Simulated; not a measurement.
`BC#CF` + `CNC` → `BN(C)C` + `C#CF` at 298.15 K and 1 bar (ligand exchange at a B–C bond).

Program: an electronic-structure code. Geometries: PBE0-D4/def2-TZVP. ΔE: electronic, gas phase. CCSD(T)/CBS is the MP2 limit (def2-TZVPP, def2-QZVPP) plus CCSD(T) − MP2 in def2-TZVPP, frozen cores. This one scheme is used for every species.

```
 species  CCSD(T)/CBS energy (Eh)  H − E (kJ/mol)  S (J/(mol·K))
 `BC#CF`               -201.77815            99.0          274.5
   `CNC`               -135.00321           256.9          271.4
`BN(C)C`               -160.43703           291.9          289.5
  `C#CF`               -176.38388            65.1          229.0
```

H − E and S are ideal-gas, rigid-rotor, harmonic terms from PBE0-D4/def2-TZVP. 1 Eh = 2625.50 kJ/mol, R = 8.31446 J/(mol·K).

Q: By hand: ΔE, ΔH, ΔS and ΔG.

A: ΔE = (-160.43703) + (-176.38388) − (-201.77815) − (-135.00321) = -0.03955 Eh = -103.8 kJ/mol. Δ(H − E) = 291.9 + 65.1 − 99.0 − 256.9 = 1.1, so ΔH = -102.7 kJ/mol. ΔS = 289.5 + 229.0 − 274.5 − 271.4 = -27.4 J/(mol·K). ΔG = -102.7 − 298.15 × (-27.4)/1000 = -94.5 kJ/mol.

Q: By hand: the equilibrium constant, and the temperature at which ΔG would vanish if ΔH and ΔS stayed fixed.

A: log₁₀ K = −ΔG/(RT ln 10) = 16.6. ΔG = 0 at ΔH/ΔS = 3748 K, far beyond where these terms or the molecules hold.

ΔH outweighs TΔS. A doubt of 5 kJ/mol in ΔE shifts log₁₀ K by 0.9 here. These are equilibria of isolated gas molecules and say nothing of rates. Largest T1 diagnostic: 0.014 (customary marks: 0.02 for closed shells, 0.045 for open ones).

Wall times of runs on species here (4 to 12 atoms): PBE0-D4/def2-TZVPP single point (4 runs), 1.4 to 6.5 s each on 2 threads; MP2/def2-QZVPP single point (3 runs), 7.5 to 55 s each on 2 threads; CCSD(T)/def2-QZVPP single point, 16 s on one NVIDIA H100 GPU, with 2 threads; PBE0-D4/def2-TZVP vibrational analysis (4 runs), 20 s to 5 min each on 2 threads. They ran on AMD EPYC 7R13 or Arm Neoverse V1 (where recorded). Some hosts and some GPUs were shared, and the program was a development build.
